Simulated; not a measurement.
A structure relaxed at PBE0-D4/def2-SVP, charge 0, singlet:

```xyz
14

B    -0.8369   -1.2640    0.0081
N     0.3412   -0.1398    0.0954
C     0.0766    0.8473    1.1475
C     0.5886    0.4929   -1.2044
H     1.1784   -0.6635    0.3566
H    -0.0509    0.3240    2.1025
H    -0.8640    1.3617    0.9096
H     0.8928    1.5833    1.2228
H     1.4109    1.2236   -1.1460
H     0.8249   -0.2854   -1.9397
H    -0.3326    0.9982   -1.5233
H    -0.9057   -1.7606    1.1271
H    -0.4698   -2.0636   -0.8461
H    -1.8536   -0.6542   -0.3101
```

(1) Give its formula, name or SMILES and point group.

(2) Summarise the bond lengths by kind (pairs closer than 1.2 times the sum of covalent radii, bridged metal pairs left out).

Results:

(1) B(NHMe2)H3 (C2H10BN). Point group Cs (tolerance 0.1 Å).

(2) 2 × C–N 1.47 Å; 1 × B–N 1.63 Å; 6 × C–H 1.10 Å; 3 × B–H 1.23 Å; 1 × H–N 1.02 Å.

Timing: the PBE0-D4/def2-SVP relaxation behind this (14 atoms in its input) took 8 s of wall time on 4 threads of Arm Neoverse V1. Command: `dft run in.yaml --threads 4 --pin off --events-out ev --progress --plain --max-ram 3916MiB`. The host was shared, and the program was a development build.
